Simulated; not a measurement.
`C=COCCCC` + `COC(=O)O` → `CCCOC(=O)OC` + `C=COC`  (substitution at a C–C bond)

Computed with an electronic-structure code on PBE0-D4/def2-TZVP structures; ΔE is electronic, products minus reactants. CCSD(T)/CBS adds triple-zeta CCSD(T) − MP2 to the extrapolated MP2 energy (def2 sets, frozen cores). Functionals use def2-TZVPP. Each species was taken in one conformer, which may not be the lowest.

```tsv
level	ΔE (kJ/mol)
ωB97X-V	39.3
HF/def2-QZVPP	29.8
SCS-MP2/def2-QZVPP	42.8
MP2/CBS(def2)	48.8
```

What does CCSD(T)/CBS give? (Estimate.)

The calculation gave: +43.4 kJ/mol. The listed levels differ from it by -4.1, -13.6, -0.6, 5.4 kJ/mol.

Largest T1 diagnostic among the species: 0.014.

The D4 term adds +4.6 kJ/mol with B3LYP and +2.7 kJ/mol with PBE0; it sums over pairs of atoms, weighted by their polarisabilities, and B3LYP, whose exchange is more repulsive, gets the larger term. In def2-TZVPP, CCSD(T) changes the Hartree–Fock value by +12.1 kJ/mol (the triples alone add +0.4 kJ/mol) and MP2 changes it by +17.5 kJ/mol.

B3LYP here is the variant with VWN-RPA as its local correlation; programs differ in this.

CCSD(T)/CBS has its own doubt, a few kJ/mol and more with outer-core shells, so smaller differences from it don't rank the levels.

Wall times of runs on species here (9 to 19 atoms): PBE0-D4/def2-TZVPP single point (4 runs), 1.2 to 14 s each on 2 to 4 threads, plus one NVIDIA H100 GPU for 2 of the runs; PBE0-D4/def2-TZVP vibrational analysis (2 runs), 49 s to 2.3 min each on 2 to 4 threads. They ran on AMD EPYC 7R13 or AMD EPYC 9R14 (where recorded). Some hosts and some GPUs were shared with other jobs. The program was a development build.
